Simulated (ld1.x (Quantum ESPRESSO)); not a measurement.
PBE PAW dataset for sulfur (S), scalar-relativistic all-electron reference.

* Element: S (Z = 16)
* Generator: ld1.x (Quantum ESPRESSO) 7.5
* Type: PAW
* Functional: PBE
* Relativity: scalar-relativistic
* Frozen core: [Ne]
* Valence charge: 6
* Reference configuration: 3s2 3p4
* Partial waves: 3s (bound): rcut 0.95, rcutus 1.00 bohr; 3s channel at 1.85 Ry: rcut 0.95, rcutus 1.00 bohr; 3p (bound): rcut 1.60, rcutus 1.75 bohr; 3p channel at 4.3 Ry: rcut 1.60, rcutus 1.75 bohr
* Local potential: all-electron potential smoothed inside 0.85 bohr (lloc = -2)
* Core correction: Bessel-smoothed model core inside 0.95 bohr
* Augmentation charge: PSQ, inside the norm-conserving radii

All-electron outer shells of the reference configuration (PBE, scalar-relativistic, ld1.x):

```
shell  level (eV)  outermost node (bohr)  outermost maximum (bohr)
   2s     -211.71                   0.13                      0.39
   2p     -156.51                      –                      0.33
   3s      -17.26                   0.60                      1.40
   3p       -7.01                   0.58                      1.61
```

**Question.** Does the generator finish with these settings?

**Answer.** No. ld1.x (Quantum ESPRESSO) 7.5 stopped with "new_paw_hamiltonian: negative rho": the spherical valence density built from the smooth waves and the augmentation charge turned negative at some radius.

Run time: the calculation behind this lasted 0.12 s of wall time on one thread (processor not recorded).
